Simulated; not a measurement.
`N[Si]1(F)C[SiH2]1` + `C#[C][Zr]([OH])([OH])[OH]` → `N[Si]1(O)C[SiH2]1` + `C#[C][Zr]([OH])([OH])[F]`  (redistribution)

Program: an electronic-structure code. Geometries: PBE0-D4/def2-TZVP. ΔE: electronic, gas phase. CCSD(T)/CBS adds triple-zeta CCSD(T) − MP2 to the extrapolated MP2 energy (def2 sets, frozen cores). Functionals use def2-TZVPP. def2 core potentials past Kr. For Zr outer-core shells are correlated without core-valence functions, which leaves a few kJ/mol of doubt a bond. Each species was taken in one conformer, which may not be the lowest.

```json
{"level": "PBE0-D4", "ΔE (kJ/mol)": "-12.6"}
{"level": "PBE", "ΔE (kJ/mol)": "-14.9"}
{"level": "r2SCAN", "ΔE (kJ/mol)": "-14.7"}
{"level": "MP2/def2-TZVPP", "ΔE (kJ/mol)": "-6.7"}
```

Task: What does CCSD(T)/CBS give? (Best estimate.)

Result: the program gave: -6.8 kJ/mol. The listed levels differ from it by -5.8, -8.1, -7.9, 0.1 kJ/mol.

Largest T1 diagnostic among the species: 0.017.

CCSD(T)/CBS has its own doubt, a few kJ/mol and more with outer-core shells, so smaller differences from it don't rank the levels.

Wall times of runs on species here (9 to 12 atoms): PBE0-D4/def2-TZVPP single point (4 runs), 1.1 to 3.9 s each; CCSD(T)/def2-TZVPP single point (4 runs), 41 s to 7.2 min each. They ran on 4 threads of various AMD EPYC, Arm Neoverse and Intel Xeon processors. The hosts were shared, so the times are rough. The program was a development build.
